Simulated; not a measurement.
**A barrier at the coupled-cluster level**

Start structure (MgH$_{5}$ClO$_{2}$, singlet), relaxed at PBE0-D4/def2-TZVP:

Mg1  (-0.590, 0.861, -1.195)
H2  (0.071, -0.683, -1.654)
Cl3  (-1.674, 2.695, -1.790)
H4  (0.187, -0.042, 1.052)
O5  (-0.172, 0.844, 0.773)
H6  (0.513, -1.488, -0.250)
O7  (0.655, -1.593, 0.719)
H8  (-0.540, 1.329, 1.513)
H9  (1.549, -1.923, 0.831)
(Å)

The step: MgH₃ClO ([OH2][MgH][Cl]) + H₂O → MgH₃ClO₂ ([OH][Mg]([OH2])[Cl]) + H₂; bonds formed: Mg1–O7, H2–H6, H4–O7; dative contacts that become bonds: Mg1–O5; bonds broken: Mg1–H2, H4–O5, H6–O7. Program: an electronic-structure code. Basis: def2-TZVPP and def2-QZVPP. Cores are frozen in the correlated methods. The outer core shell of Li, Na, Mg and K is correlated. The def2 sets are not built for correlating such inner shells, so the correlated values are less sure here. Extrapolation: Hartree–Fock as exp(−7.88 √X), correlation as X^−2.97. Energies below are by CCSD(T) at an estimated basis limit (MP2 extrapolated from triple and quadruple zeta, plus CCSD(T) − MP2 in triple zeta).

Problem. What are the electronic barrier and the energy of the step, from the start structure to the end structure? (Judge from chemistry; the value comes from the calculation.)

Solution. By the calculation: Barrier 12.25 kcal/mol; step energy -16.85 kcal/mol (downhill); reverse barrier, their difference, 29.10 kcal/mol. Barrier and step energy count from the start structure, the reverse barrier from the end structure.

The saddle point: One imaginary mode of 1063i cm⁻¹.
```json
{"pair": "Mg1–O5", "start (Å)": "2.01", "saddle (Å)": "1.90", "end (Å)": "1.84"}
{"pair": "Mg1–O7", "start (Å)": "3.35", "saddle (Å)": "3.10", "end (Å)": "2.05"}
{"pair": "H2–H6", "start (Å)": "1.68", "saddle (Å)": "1.02", "end (Å)": "0.75"}
{"pair": "H4–O7", "start (Å)": "1.65", "saddle (Å)": "1.13", "end (Å)": "0.99"}
{"pair": "Mg1–H2", "start (Å)": "1.74", "saddle (Å)": "1.84", "end (Å)": "2.30"}
{"pair": "H4–O5", "start (Å)": "1.00", "saddle (Å)": "1.29", "end (Å)": "1.83"}
{"pair": "H6–O7", "start (Å)": "0.99", "saddle (Å)": "1.23", "end (Å)": "3.05"}
```

Zero-point energy (harmonic, PBE0-D4): ZPE is 35.82 kcal/mol at the start and 32.57 kcal/mol at the saddle, so the barrier goes from 12.25 to 9.00 kcal/mol.

T1 diagnostic: at most 0.010.

Labels in which every atom is bracketed show which atoms are joined, not bond orders.

For scale, one of the runs: CCSD(T)/def2-TZVPP, 206 basis functions, launched by `dft run in.yaml --threads 4 --pin off --events-out ev --progress --plain --max-ram 9574MiB`. Time: 91 s of wall clock on 4 CPU threads of an Arm Neoverse V1; the host was shared. Peak host memory: 3 GiB.
